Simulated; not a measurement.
The structure below was handed to an optimiser as a first guess. MoH6, start shape: pentagonal pyramidal.

```xyz
7

Mo     0.0000     0.0000    -0.0849
H      0.0000     0.0000     1.8697
H      1.9356     0.0000    -0.3570
H      0.5981     1.8408    -0.3570
H     -1.5659     1.1377    -0.3570
H     -1.5659    -1.1377    -0.3570
H      0.5981    -1.8408    -0.3570
```
Charge 0, spin multiplicity 1.

Q: Describe the outcome of relaxing it with Hartree-Fock/def2-TZVP with def2 ECPs, restricted as run.

A: After 7 energy evaluations the energy has fallen by 395.4 kJ/mol and the intended bonds are there, in a shape that is six-coordinate with largest angles of 118° and 118°. The end point (C5v): minimum.

Final distances Mo1–H2 1.721 Å, Mo1–H3 1.645 Å, Mo1–H4 1.645 Å, Mo1–H5 1.645 Å, Mo1–H6 1.645 Å, Mo1–H7 1.645 Å; angles at Mo1 64, 64, 64, 64, 64, 115, 115, 115, 115, 115, 118, 118, 118, 118, 118°.

Another start of this set ends 21.22 kJ/mol lower at this level (six-coordinate with largest angles of 166° and 163°, with two short H···H contacts, the shorter 0.78 Å, so a dihydride with two H2 ligands; C1). Bonds are judged by distance (1.2 times the sum of covalent radii, 1.32 for bridging hydrogen, 1.5 where pieces are held stiffly; atoms across a flat four-ring of two O, N, S or halogen bridges, and doubly bridged s-block atoms, are not joined).
